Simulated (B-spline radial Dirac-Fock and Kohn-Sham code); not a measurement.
**Magnetic form factor of the 3d shell of Mt⁸⁵⁺**

System: the Mt⁸⁵⁺ ion, configuration [Ar] 3d6 (predicted ground configuration).

Input file task.json (cfg lists n, l and occupation; rrms is the nuclear radius in fm):

```json
{"items": [{
  "Z": 109,
  "q": 85,
  "cfg": [[1, 0, 2], [2, 0, 2], [2, 1, 6], [3, 0, 2], [3, 1, 6], [3, 2, 6]],
  "A": 277,
  "rrms": 6.0196,
  "do": ["scatter"],
  "s": [0.0, 0.05, 0.1, 0.15, 0.2, 0.25, 0.3, 0.35, 0.4, 0.45, 0.5, 0.6, 0.7, 0.8, 0.9, 1.0, 1.1, 1.2, 1.4, 1.6, 1.8, 2.0, 2.5, 3.0, 3.5, 4.0, 5.0, 6.0],
  "pz": [0, 0.1, 0.2, 0.3, 0.4, 0.5, 0.6, 0.8, 1.0, 1.2, 1.4, 1.6, 1.8, 2.0, 2.5, 3.0, 4.0, 5.0, 7.0, 10.0, 15.0, 20.0, 30.0, 40.0, 60.0, 100.0],
  "hv_scatter": [1000, 2000, 5000, 20000, 30000, 50000, 100000, 500000]
}]}
```

Run with: `python xray_run.py task.json out`

These are calculated numbers from a B-spline atomic structure program; the model is configuration-average Dirac-Fock orbitals. ⟨j_K⟩ is the integral of the 3d radial density with the spherical Bessel function j_K(4πsr), s = sin θ/λ.

```
s (Å⁻¹)    ⟨j0⟩    ⟨j2⟩    ⟨j4⟩
      0  1.0000  0.0000  0.0000
   0.05  0.9998  0.0001  0.0000
    0.1  0.9990  0.0004  0.0000
   0.15  0.9978  0.0009  0.0000
    0.2  0.9962  0.0015  0.0000
   0.25  0.9940  0.0024  0.0000
    0.3  0.9914  0.0034  0.0000
   0.35  0.9883  0.0047  0.0000
    0.4  0.9848  0.0061  0.0000
   0.45  0.9808  0.0077  0.0000
    0.5  0.9763  0.0094  0.0000
    0.6  0.9661  0.0135  0.0001
    0.7  0.9541  0.0182  0.0001
    0.8  0.9405  0.0235  0.0002
    0.9  0.9253  0.0294  0.0004
      1  0.9086  0.0358  0.0006
    1.1  0.8906  0.0427  0.0008
    1.2  0.8711  0.0500  0.0011
    1.4  0.8288  0.0657  0.0020
    1.6  0.7825  0.0825  0.0033
```

Radial moments of the shell: ⟨r²⟩ = 0.01300, ⟨r⁴⟩ = 0.0002840, ⟨r⁶⟩ = 9.351e-06 in powers of bohr.
